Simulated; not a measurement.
Molecular dynamics of CH8ClNSi

input.yaml

```yaml
crystal:
  periodic: [false, false, false]
  atoms:
    - { symbol: Si, position_ang: [-0.7471, -0.0259, 0.3275] }
    - { symbol: Cl, position_ang: [0.3248, -2.2762, 0.2312] }
    - { symbol: H, position_ang: [-1.9121, -0.8206, -0.0295] }
    - { symbol: H, position_ang: [-1.2505, 1.365, 0.2402] }
    - { symbol: "N", position_ang: [0.1292, 0.1501, 1.7853] }
    - { symbol: H, position_ang: [0.5929, -0.8624, -0.774] }
    - { symbol: C, position_ang: [0.5191, 0.3765, -1.3995] }
    - { symbol: H, position_ang: [0.5116, -0.6497, 2.2594] }
    - { symbol: H, position_ang: [-0.0992, 0.8981, 2.4185] }
    - { symbol: H, position_ang: [0.983, 1.2479, -0.9553] }
    - { symbol: H, position_ang: [1.2678, -0.0515, -2.0762] }
    - { symbol: H, position_ang: [-0.3194, 0.6488, -2.0275] }
magnetization:
  spin_polarized: true
basis:
  gaussian: { orbitals: "6-31G" }
hamiltonian:
  xc: blyp
  dispersion: d4
md:
  timestep: 0.5
  n_steps: 150
  ensemble: nve
  temperature: 100.0
  initial_velocities: maxwell_boltzmann
  seed: 265191
```

Command:

```bash
$ dft run input.yaml --threads 1 --pin off --max-ram 2048MiB --backend cpu --events-out ev --progress --plain --runs-dir out
```

It starts from a rough guess of a transition structure, not a stationary point.

Output, in part (warnings, step lines):

```
md step     0: t =     0.00 fs  T =   100.0 K  F+E_penalty+E_count = -23052.28809365 eV  E_kin = 0.129260 eV  conserved = -23052.15883365 eV  (26 SCF iters)
md step     1: t =     0.50 fs  T =   103.1 K  F+E_penalty+E_count = -23052.29218292 eV  E_kin = 0.133311 eV  conserved = -23052.15887183 eV  (26 SCF iters)
md step     2: t =     1.00 fs  T =   107.9 K  F+E_penalty+E_count = -23052.29831374 eV  E_kin = 0.139526 eV  conserved = -23052.15878814 eV  (26 SCF iters)
md step     3: t =     1.50 fs  T =   115.2 K  F+E_penalty+E_count = -23052.30757467 eV  E_kin = 0.148911 eV  conserved = -23052.15866405 eV  (26 SCF iters)
md step     4: t =     2.00 fs  T =   126.2 K  F+E_penalty+E_count = -23052.32174649 eV  E_kin = 0.163171 eV  conserved = -23052.15857524 eV  (26 SCF iters)
md step     5: t =     2.50 fs  T =   142.0 K  F+E_penalty+E_count = -23052.34216139 eV  E_kin = 0.183608 eV  conserved = -23052.15855382 eV  (25 SCF iters)
[... lines left out ...]
Error: SIGTERM received: run cancelled behind 885 evaluations of the mean field
```

The steps, from the saved trajectory:

```csv
time (fs),T (K),potential energy less start (eV),conserved less start (meV/atom)
0.0,100,0.000,0.00
2.0,126,-0.034,0.02
4.0,217,-0.151,-0.01
6.0,305,-0.267,-0.15
8.0,209,-0.140,0.06
10.0,332,-0.301,-0.08
12.0,495,-0.513,-0.16
14.0,426,-0.421,0.00
16.0,417,-0.409,0.09
18.0,639,-0.698,-0.09
20.0,739,-0.829,-0.26
22.0,672,-0.737,0.16
24.0,925,-1.070,-0.29
26.0,880,-1.008,0.02
28.0,934,-1.077,0.06
30.0,1195,-1.418,-0.19
32.0,1180,-1.397,-0.12
34.0,1240,-1.475,-0.05
36.0,1459,-1.760,-0.26
38.0,1317,-1.572,0.08
40.0,1403,-1.684,0.04
42.0,1633,-1.986,-0.34
44.0,1497,-1.803,0.21
46.0,1731,-2.112,-0.35
48.0,1697,-2.065,-0.07
50.0,1580,-1.912,0.09
52.0,1741,-2.123,-0.10
54.0,1776,-2.170,-0.29
56.0,1661,-2.016,0.14
58.0,1898,-2.328,-0.26
60.0,1846,-2.256,-0.02
62.0,1854,-2.266,0.08
```

The calculation hadn't finished when its time ran out. The conserved energy stayed within 0.37 meV per atom of its start (net change 0.037 meV per atom), so the integration is sound. The system heated up, since it started high on the potential surface and ran downhill. The run was cut off by its time limit. A run of 0.062 ps of so small a system gives no equilibrium averages. The orbitals stay closed-shell, which can raise the energy where a bond breaks towards radicals; this wasn't checked here. Limits of this set-up: no polarisation functions.

The step under study would form Si1–C7, Cl2–H6 and break Si1–Cl2, H6–C7. These pairs go: Si1–C7 2.18 → 4.39 Å, Cl2–H6 1.76 → 3.66 Å, Si1–Cl2 2.49 → 2.40 Å, H6–C7 1.39 → 1.21 Å. In the last frame they stand as before the step (other bonds may differ from the relaxed reactants and products). It ends as CH4 + ClH4NSi. Pairs count as bonded within 1.25 times the sum of covalent radii (0.12 Å more for H–H).

Last frame:

```xyz
12
Properties=species:S:1:pos:R:3
Si -1.013 -0.335 0.821
Cl 0.235 -2.295 0.227
H -2.316 -0.715 1.410
H -0.985 0.304 -0.499
N -0.048 0.347 2.184
H 1.542 -0.406 -2.622
C 1.357 0.788 -2.695
H -0.026 -0.148 3.116
H 0.728 1.000 2.110
H 1.720 1.255 -1.752
H 1.944 1.163 -3.586
H 0.216 0.941 -2.818
```

Run time: 24 min on 1 thread of AMD EPYC (Zen 3) (shared host), peak memory 0.14 GiB.
